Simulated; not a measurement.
Consider the ligand exchange at a B–N bond: `NBNC=O` + H₂S → `NBS` + `NC=O`.

Program: an electronic-structure code. Geometries: PBE0-D4/def2-TZVP. ΔE: electronic, gas phase. CCSD(T)/CBS adds triple-zeta CCSD(T) − MP2 to the extrapolated MP2 energy (def2 sets, frozen cores). This one scheme is used for every species. DFT in def2-TZVPP. B3LYP here is the variant with VWN-RPA as its local correlation; programs differ in this. HSE06 is defined as in plane-wave codes. One conformer a species, not always the lowest.

```csv
level,ΔE (kJ/mol),difference from CCSD(T)/CBS
BLYP-D4,11.7,-2.3
r2SCAN-D4,7.5,-6.5
PBE0-D4,6.7,-7.3
B3LYP-D4,13.1,-0.9
HSE06-D4,6.7,-7.3
PBE-QIDH,9.2,-4.8
B3LYP,12.2,-1.8
r2SCANh,7.6,-6.4
BHLYP,16.0,2.0
LC-ωPBE,7.9,-6.1
RPA@PBE/def2-TZVPP,17.9,3.9
HF/def2-SVP,23.5,9.5
HF/def2-TZVPP,20.5,6.5
CCSD/def2-TZVPP,17.7,3.7
HF/CBS(def2),21.5,7.5
CCSD/CBS(def2),15.7,1.7
CCSD(T)/CBS,14.0,0
```

Problem. What do rigid-rotor, harmonic-oscillator terms from PBE0-D4/def2-TZVP frequencies (298.15 K, 1 bar) make of the CCSD(T)/CBS value? (An estimate is asked.)

Solution. The calculation gave: ΔZPE = +7.3 kJ/mol, ΔH = +19.9 kJ/mol, ΔS = 16 J/(mol·K), ΔG = +15.1 kJ/mol.

Largest T1 diagnostic among the species: 0.016.

Leaving LDA and LC-ωPBE aside and taking each functional with its dispersion term where it has one, the values, not all of them listed here, spread over 11.9 kJ/mol, from PBE-D4 to BHLYP-D4. LDA lies +4.3 kJ/mol from PBE without D4. In def2-TZVPP, CCSD(T) changes the Hartree–Fock value by −4.5 kJ/mol (the triples alone add −1.7 kJ/mol) and MP2 changes it by −8.7 kJ/mol.

CCSD(T)/CBS has its own doubt, a few kJ/mol and more with outer-core shells, so smaller differences from it don't rank the levels.

Wall-clock times of runs on species here (3 to 10 atoms): CCSD(T)/def2-SVP single point (4 runs), 0.15 to 11 s each; PBE0-D4/def2-TZVPP single point (4 runs), 0.25 to 5.5 s each; BHLYP-D4/def2-TZVPP single point (4 runs), 0.4 to 75 s each; PBE0-D4/def2-TZVP vibrational analysis (4 runs), 2.9 s to 4.6 min each. They ran on 2 to 4 threads of AMD EPYC 9R45 or Arm Neoverse N1 (where recorded). Some hosts were shared, so the times are rough. The program was a development build.
